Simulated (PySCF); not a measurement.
The aim was a calculation of C$_{2}$H$_{7}$BOS$_{2}$, singlet, geometry from GFN2-xTB with TPSS/6-31G (PySCF).

Input for PySCF:
```python
from pyscf import gto, scf, dft

mol = gto.M(
    atom='''
B    -0.02730853    0.07348952    0.60290982
O     0.41309489   -0.08083541    1.86114274
H    -0.10045601    0.30303612    2.57164702
S     0.95993645   -0.66023801   -0.72750035
C     2.31743675   -1.41235033    0.22371996
H     2.83540604   -0.63814581    0.77966736
H     2.98116411   -1.87589784   -0.49805086
H     1.90952997   -2.15459962    0.90160734
S    -1.55786501    0.98529494    0.23990582
C    -1.67185383    0.88466058   -1.57512286
H    -0.79657029    1.35114756   -2.01531868
H    -2.57335472    1.41603579   -1.86022900
H    -1.73057599   -0.15711286   -1.87308403
''',
    basis='6-31g',
    verbose=4,
)

mf = dft.RKS(mol)
mf.xc = 'tpss,'
mf.kernel()
```

Output, abridged:

```
PySCF version 2.14.0

[INPUT] verbose = 4
[INPUT] num. atoms = 13
[INPUT] num. electrons = 64
[INPUT] charge = 0
[INPUT] spin (= nelec alpha-beta = 2S) = 0
[INPUT] symmetry False subgroup None
[INPUT] Mole.unit = angstrom
[INPUT] Symbol           X                Y                Z      unit          X                Y                Z       unit  Magmom
[...]
nuclear repulsion = 351.197303732449
number of shells = 48
number of NR pGTOs = 208
number of NR cGTOs = 76
basis = 6-31g
ecp = {}

******** <class 'pyscf.dft.rks.RKS'> ********
method = RKS
initial guess = minao
damping factor = 0
level_shift factor = 0
DIIS = <class 'pyscf.scf.diis.CDIIS'>
diis_start_cycle = 1
diis_space = 8
diis_damp = 0
SCF conv_tol = 1e-09
SCF conv_tol_grad = None
SCF max_cycles = 50
direct_scf = True
direct_scf_tol = 1e-13
XC library pyscf.dft.libxc version 7.1.2
    S. Lehtola, C. Steigemann, M. J. T. Oliveira, and M. A. L. Marques,  SoftwareX 7, 1–5 (2018)
XC functionals = tpss,
    J. Tao, J. P. Perdew, V. N. Staroverov, and G. E. Scuseria,  Phys. Rev. Lett. 91, 146401 (2003)
    J. P. Perdew, J. Tao, V. N. Staroverov, and G. E. Scuseria,  J. Chem. Phys. 120, 6898 (2004)
radial grids:
    Treutler-Ahlrichs [JCP 102, 346 (1995); DOI:10.1063/1.469408] (M4) radial grids

becke partition: Becke, JCP 88, 2547 (1988); DOI:10.1063/1.454033
pruning grids: <function nwchem_prune>
grids dens level: 3
symmetrized grids: False
atomic radii adjust function: <function treutler_atomic_radii_adjust>
small_rho_cutoff = 0
Set gradient conv threshold to 3.16228e-05
Initial guess from minao.
tot grids = 162784
init E= -975.108961193023
[...]
cycle= 1 E= -974.517240403516  delta_E= 0.592  |g|= 0.737  |ddm|= 3.55
[...]
cycle= 2 E= -974.122765818285  delta_E= 0.394  |g|= 1.56  |ddm|= 2.22
[...]
cycle= 3 E= -974.618450349076  delta_E= -0.496  |g|= 0.191  |ddm|= 1.76
[...]
cycle= 4 E= -974.628669533558  delta_E= -0.0102  |g|= 0.0663  |ddm|= 0.371
[...]
cycle= 5 E= -974.629827190428  delta_E= -0.00116  |g|= 0.0228  |ddm|= 0.109
[...]
cycle= 6 E= -974.630008923974  delta_E= -0.000182  |g|= 0.00358  |ddm|= 0.0447
[...]
cycle= 7 E= -974.630013260068  delta_E= -4.34e-06  |g|= 0.000897  |ddm|= 0.00869
[...]
cycle= 8 E= -974.630013523515  delta_E= -2.63e-07  |g|= 0.000213  |ddm|= 0.00182
[...]
cycle= 9 E= -974.630013537947  delta_E= -1.44e-08  |g|= 3.35e-05  |ddm|= 0.000382
[...]
cycle= 10 E= -974.630013538221  delta_E= -2.74e-10  |g|= 1.95e-05  |ddm|= 8.62e-05
[...]
Extra cycle  E= -974.630013538049  delta_E= 1.72e-10  |g|= 2.98e-05  |ddm|= 7.32e-05
converged SCF energy = -974.630013538049
```

**Question.** Find the mistake and give the fix.

**Answer.** A comma was put behind the name, which keeps the exchange part alone. The run ends without an error, but with the wrong result: -974.63001 Eh against -976.92329 Eh for the correct input (2.29 Eh). Signs: functional in use tpss, in place of tpss. Mend: 'tpss'.
```diff
 mf = dft.RKS(mol)
-mf.xc = 'tpss,'
+mf.xc = 'tpss'
 mf.kernel()
```
